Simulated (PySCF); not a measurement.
Two species compared at the same levels of theory.

First species: C₆HF₅.
Structure used (GFN2-xTB), in Å, numbered top down from 1:
```
atom  x, y, z in Å
F1    -0.965    2.547    0.038
C2    -0.502    1.298    0.019
C3    -1.395    0.242    0.033
C4    -0.909   -1.053    0.012
F5    -1.766   -2.075    0.026
C6     0.460   -1.305   -0.024
F7     0.922   -2.555   -0.046
C8     1.350   -0.234   -0.036
F9     2.662   -0.461   -0.067
C10    0.872    1.074   -0.015
F11    1.729    2.096   -0.027
H12   -2.457    0.426    0.060
```

Second species: C5H15P.
SMILES: `CP(C)(C)(C)C`

Levels: CAM-B3LYP/def2-SVPD for dipole moment, HOMO energy, LUMO energy, HOMO–LUMO gap, static isotropic polarisability and electronic spatial extent ⟨r²⟩ about the centre of nuclear charge; TDDFT CAM-B3LYP/def2-SVPD for lowest singlet excitation; TDA CAM-B3LYP/def2-SVPD for lowest triplet excitation (Tamm–Dancoff); GFN2-xTB for rotational constant A and rotational constant C. Geometries: GFN2-xTB. Each structure is a single optimised conformer of the isolated species, non-relativistic unless stated; the electronic structure was computed with PySCF and density fitting.

Q: Which has the higher HOMO energy?

A: The second: -6.81 eV against -9.16 eV, a difference of 2.35 eV.

Q: Which has the higher rotational constant A?

A: The second: 2.810 GHz against 1.468 GHz, a difference of 1.342 GHz.

Q: Which has the higher static isotropic polarisability?

A: The second: 92.1 au against 69.8 au, a difference of 22.3 au.

Q: Which of the two has the higher S1 energy, and by how much?

A: The first: 5.40 eV against 5.28 eV, a difference of 0.12 eV.

Q: Which of the two has the higher dipole moment, and by how much?

A: The first: 1.51 D against 0.00 D, a difference of 1.51 D.

Q: Which of the two has the higher T1 energy, and by how much?

A: The second: 5.21 eV against 4.06 eV, a difference of 1.15 eV.

Q: Which has the higher HOMO–LUMO gap?

A: The first: 8.95 eV against 7.95 eV, a difference of 1.00 eV.

Q: Which has the higher LUMO energy?

A: The second: 1.14 eV against -0.21 eV, a difference of 1.35 eV.

On the first: The dipole equals about 5.0 × 10⁻³⁰ C·m (1 D = 3.33564 × 10⁻³⁰ C·m). No computed singlet falls in the visible range (750 to 380 nm, 1.65 to 3.26 eV); S1 lies 2.14 eV above its blue end.

On the second: The principal polarisabilities are 87.6, 87.7 and 101.0 au; their mean is the isotropic value. No computed singlet falls in the visible range (750 to 380 nm, 1.65 to 3.26 eV); S1 lies 2.02 eV above its blue end.

Of two timed runs behind this (TDDFT CAM-B3LYP/def2-SVPD; inputs of 12 to 21 atoms), the shorter needed 44 s of wall time and the longer 2.2 min, on one thread (processor not recorded).
